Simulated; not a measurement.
A set of 12 reactions (ligand exchange), with CCSD(T)/CBS values in kJ/mol:

```tsv
reaction	ΔE
`O[B](O)[SbH2]` + `O=C/C=C\O` → `O[B-]1(O)OC=CC=[O+]1` + `[SbH3]`	-95.4
`CO[CH2][GaH][OH]` + `[NH2][InH2]` → `[OH][GaH][NH][InH2]` + `COC`	-84.5
`N#[C][Ge]([F])([F])[Cl]` + HBr → `[F][Ge]([F])([Cl])[Br]` + `C#N`	-75.2
`[NH2][AlH][GaH2]` + `BO` → `B[O][AlH][NH2]` + `[GaH3]`	-112.1
`NB(F)[CH2][GeH3]` + `CO[SiH](O)F` → `CO[SiH](F)[O][GeH3]` + `CB(N)F`	-45.3
`[F][K]` + CH₃OH → `C[O][K]` + H–F	67.8
`FBF` + `[OH][InH2]` → `FB[O][InH2]` + H–F	-17.1
`CO[SiH]([SiH3])Cl` + `[OH][GaH][F]` → `[F][GaH][O][SiH3]` + `CO[SiH2]Cl`	-107.0
`FC(F)[O][ZnH]` + `C[SiH2]N` → `C[SiH2][NH][ZnH]` + `OC(F)F`	34.6
`COB(F)[CH2][AlH2]` + `CC(O)O` → `CC(O)[O][AlH2]` + `COB(C)F`	-116.8
`C[SiH](Cl)[NH][AlH2]` + `OC=S` → `[AlH2][O]C=S` + `C[SiH](N)Cl`	-31.9
`[AlH2][N]1C[SiH2]1` + `C=C=N` → `C=C=[N][AlH2]` + `C1N[SiH2]1`	-4.3
```

Calculated with an electronic-structure code (gas phase, PBE0-D4/def2-TZVP geometries, no zero-point term in ΔE). CBS: MP2 limit from def2 TZ/QZ plus the TZ coupled-cluster correction, frozen cores. This one scheme is used for every species. DFT in def2-TZVPP. B3LYP here is the variant with VWN-RPA as its local correlation; programs differ in this. Elements past krypton have def2 core potentials. For Br, Ga, Ge, In, K, Sb outer-core shells are correlated without core-valence functions, which leaves a few kJ/mol of doubt a bond. Scalar relativity is left out up to krypton. Each species was taken in one conformer, which may not be the lowest.

Q: Give the mean, mean absolute and largest difference (level minus CCSD(T)/CBS, kJ/mol) for: PBE-D4, r2SCAN-D4, PBE0-D4, B3LYP-D4, ωB97X-V, ωB97M-V, r2SCAN, PBE0, B3LYP, CCSD/def2-TZVPP, CCSD(T)/def2-TZVPP, HF/def2-QZVPP, HF/CBS(def2), CCSD/CBS(def2). (An estimate is asked.)

A: The calculation gave: 
| level | mean | mean absolute | largest |
| --- | --- | --- | --- |
| PBE-D4 | 7.9 | 9.2 | 28.5 |
| r2SCAN-D4 | 0.1 | 4.3 | -9.4 |
| PBE0-D4 | 4.0 | 5.8 | 17.9 |
| B3LYP-D4 | -0.2 | 4.7 | 9.4 |
| ωB97X-V | 0.2 | 4.1 | -9.6 |
| ωB97M-V | -0.4 | 3.8 | -10.6 |
| r2SCAN | 0.2 | 4.2 | 8.1 |
| PBE0 | 4.5 | 5.9 | 16.1 |
| B3LYP | 0.6 | 6.2 | 15.0 |
| CCSD/def2-TZVPP | -1.8 | 3.9 | -11.3 |
| CCSD(T)/def2-TZVPP | -0.9 | 2.9 | -8.8 |
| HF/def2-QZVPP | -9.2 | 16.6 | -34.3 |
| HF/CBS(def2) | -9.2 | 16.7 | -34.6 |
| CCSD/CBS(def2) | -0.9 | 2.0 | -4.3 |

The largest T1 diagnostic in the set is 0.018, for `O=C/C=C\O` (customary mark 0.02).

CCSD(T)/CBS is a level of theory with its own doubt, and the functionals carry their triple-zeta basis error, so these figures describe this set and don't rank the functionals.

Wall times of runs on species here (2 to 13 atoms): PBE-D4/def2-TZVPP single point (47 runs), 0.2 to 4.8 s each on 2 to 4 threads, plus one NVIDIA H100 GPU for 2 of the runs; wB97X-V/def2-TZVPP single point (47 runs), 0.4 to 15 s each on 2 to 4 threads, plus one NVIDIA H100 GPU for 2 of the runs; CCSD(T)/def2-TZVPP single point (45 runs), 0.25 s to 18 min each on 2 to 4 threads, plus one NVIDIA H100 GPU for 5 of the runs; PBE0-D4/def2-TZVP vibrational analysis (42 runs), 1.2 s to 3.6 min each on 2 to 4 threads, plus one NVIDIA H100 GPU for 3 of the runs. They ran on various AMD EPYC, Arm Neoverse and Intel Xeon processors (where recorded). Some hosts and some GPUs were shared, so the times are rough. The program was a development build.
